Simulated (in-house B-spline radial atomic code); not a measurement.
Radial electron density of Sg7+, [Rn] 5f12 10d1. Method: Dirac-Hartree-Fock, average of configuration, Fermi nucleus of rms radius 5.96664 fm. Calculated with an all-electron radial atomic-structure program (B-spline basis).

Columns: r (bohr), 4πr²n(r) (electrons per bohr), bar.

```
0.000189    6.219 #
0.000244    8.978 ##
0.000316    12.79 ###
0.000409    17.91 ####
0.000529    24.73 #####
0.000685    33.74 #######
0.000887     45.4 #########
 0.00115     60.2 ############
 0.00148    77.77 ################
 0.00192       99 #####################
 0.00249    122.4 #########################
 0.00322    145.7 ##############################
 0.00417      166 ##################################
 0.00539      179 #####################################
 0.00698    181.6 ######################################
 0.00903    173.4 ####################################
  0.0117    160.4 #################################
  0.0151    154.8 ################################
  0.0196    167.4 ###################################
  0.0253    194.1 ########################################
  0.0328    212.2 ############################################
  0.0424    200.1 #########################################
  0.0549    176.2 #####################################
  0.0711    184.7 ######################################
   0.092    212.2 ############################################
   0.119    192.2 ########################################
   0.154    146.8 ##############################
   0.199    154.2 ################################
   0.258    156.7 ################################
   0.334    98.68 ####################
   0.432    63.11 #############
   0.559    61.98 #############
   0.724    47.91 ##########
   0.937    29.19 ######
    1.21    15.71 ###
    1.57    5.758 #
    2.03    1.155 
    2.63   0.1309 
     3.4  0.01073 
     4.4  0.05972 
     5.7  0.02372 
    7.37  0.05749 
    9.54  0.09875 
    12.3   0.1435 
      16 0.008479 
    20.7 3.191e-05 
    26.8 3.639e-09 
    34.6 3.286e-11
```

On this grid the curve has 6 maxima, near 0.00698, 0.0328, 0.092, 0.258, 4.4, 12.3 bohr.

The 10d3/2 radial function P(r) = rR(r), positive near the nucleus, with its small component Q(r) (sign convention: Q ≈ (P' + κP/r)/2c):

```tsv
r (bohr)	P	Q
0.00539	0.0006508	0.00125
0.00903	0.002085	0.002771
0.0151	0.006447	0.005506
0.0253	0.01804	0.009101
0.0424	0.04025	0.01059
0.0711	0.05535	0.004935
0.119	0.007458	-0.004822
0.199	-0.07415	-0.003621
0.334	0.01648	0.004111
0.559	0.101	0.000112
0.937	-0.1241	-0.002581
1.57	-0.04541	0.001577
2.63	0.1889	-0.0003399
4.4	-0.2377	0.0001873
7.37	0.2261	-0.0005538
12.3	-0.3719	9.177e-05
20.7	-0.005143	1.082e-05
```

The run behind this took 1.5 s of wall time on one thread (processor not recorded).
